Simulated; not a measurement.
Isoelectronic series with 5 electrons, each ion in its NIST ground configuration. Method: Dirac Kohn-Sham, PBEsol, spin-unpolarised, spherical densities, point nucleus; open shells fill j = l - 1/2 first; computed with a radial shooting solver on a logarithmic mesh with Libxc functionals. Total energies (hartree) and orbital eigenvalues (eV):

| ion | configuration | E (hartree) | 2p1/2 | 2s1/2 | 1s1/2 |
|---|---|---|---|---|---|
| Sb46+ | [He] 2s2 2p1 | -3591.64682 | -8021.538 | -8171.630 | -34517.53 |
| Pr54+ | [He] 2s2 2p1 | -4897.8066 | -11126.98 | -11309.71 | -47190.81 |
| Ho62+ | [He] 2s2 2p1 | -6446.7248 | -14848.10 | -15068.06 | -62207.35 |
| Re70+ | [He] 2s2 2p1 | -8265.8758 | -19261.23 | -19524.68 | -79814.99 |
| Bi78+ | [He] 2s2 2p1 | -10392.8185 | -24471.13 | -24786.78 | -100351.6 |
| Pa86+ | [He] 2s2 2p1 | -12880.4236 | -30625.65 | -31005.95 | -124290.9 |
| Es94+ | [He] 2s2 2p1 | -15806.4300 | -37942.56 | -38406.22 | -152326.5 |
| Bh102+ | [He] 2s2 2p1 | -19292.7144 | -46763.47 | -47340.46 | -185540.0 |

Time and hardware: 8 timed runs behind this took 0.04 to 0.05 s of wall time each (median 0.04 s), on one thread (processor not recorded).
